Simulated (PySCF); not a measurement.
[V(NCH)6]2+ holds V(II), d3, at total charge +2. The structure is a model geometry with rigid ligands and bond lengths from ionic radii and axial bond length changed to 1.10 of its base value, not a minimum; coordination octahedral, point group D4h, metal–donor distances 2.21–2.43 Å.

```
19

V     0.0000    0.0000    0.0000
N     0.0000    0.0000    2.4310
C     0.0000    0.0000    3.5810
H     0.0000    0.0000    4.6610
N     0.0000    0.0000   -2.4310
C     0.0000    0.0000   -3.5810
H     0.0000    0.0000   -4.6610
N     2.2100    0.0000    0.0000
C     3.3600    0.0000    0.0000
H     4.4400    0.0000    0.0000
N    -2.2100    0.0000    0.0000
C    -3.3600    0.0000    0.0000
H    -4.4400    0.0000    0.0000
N     0.0000    2.2100    0.0000
C     0.0000    3.3600    0.0000
H     0.0000    4.4400    0.0000
N     0.0000   -2.2100    0.0000
C     0.0000   -3.3600    0.0000
H     0.0000   -4.4400    0.0000
```

Method (PySCF 2.14, density fitting): CASSCF(3,5) with orbitals averaged over all microstates of the shell, strongly contracted NEVPT2 on the averaged canonical orbitals; basis x2c-TZVPall on the metal, x2c-SVPall elsewhere; spin-free X2C; gas phase; spin-orbit coupling by state interaction with the mean-field operator over all roots.

(1) What is the ground state?

(2) Where do the spin-allowed transitions within the shell lie?

(3) Which is the lowest state of another spin?

(4) Give the fitted ligand-field and repulsion parameters.

(5) What magnetic behaviour follows?

NEVPT2 lifts 4Eg (from 4T2g) from 8337 to 10217 cm⁻¹; on the d shell alone it tends to overshoot states that fill the eg-type orbitals.

The job took 48 s on one thread of Arm Neoverse N1 (shared host), with 246 basis functions and a peak of 0.67 GiB, launched as `OMP_NUM_THREADS=1 python lf_run.py task.json out`.

## Answers

(1) 4B1g (from 4A2g) (S = 3/2, orbital degeneracy 1), with 3.0 electrons in the lower (t2g-type) set and 0.0 in the upper (eg-type) set, by NEVPT2.

(2) By NEVPT2: 4Eg (from 4T2g) at 10217 cm⁻¹ (979 nm); 4B2g (from 4T2g) at 14201 cm⁻¹ (704 nm); 4A2g (from 4T1g) at 16529 cm⁻¹ (605 nm); 4Eg (from 4T1g) at 19663 cm⁻¹ (509 nm); 4A2g (from 4T1g) at 27251 cm⁻¹ (367 nm); 4Eg (from 4T1g) at 28112 cm⁻¹ (356 nm). All are electric-dipole forbidden at this geometry.

(3) 2A1g (from 2Eg) at 13856 cm⁻¹ by NEVPT2; CASSCF alone puts it at 15460 cm⁻¹ above the same ground state.

(4) At CASSCF level (the NEVPT2 levels don't fit a ligand-field model well): orbital energies 0, 0, 136, 8471, 12963 cm⁻¹; 10Dq = 10672 cm⁻¹ (difference of the means of the two sets); B = 899 cm⁻¹; C = 3389 cm⁻¹; B over its free-ion value at the same level 0.931; rms of the fit 366 cm⁻¹; ζ = 168 cm⁻¹ (free ion 174).

(5) The ground multiplet follows a spin Hamiltonian with S = 3/2, g = 1.962, 1.962, 1.974, D = 0.24 cm⁻¹, E/|D| = 0.00 (spin-orbit part alone); the lowest levels hold 100 % of the spin-free ground state. μeff is 3.85 μB at 300 K and 3.81 μB at 10 K; the spin-only value is 3.88 μB.
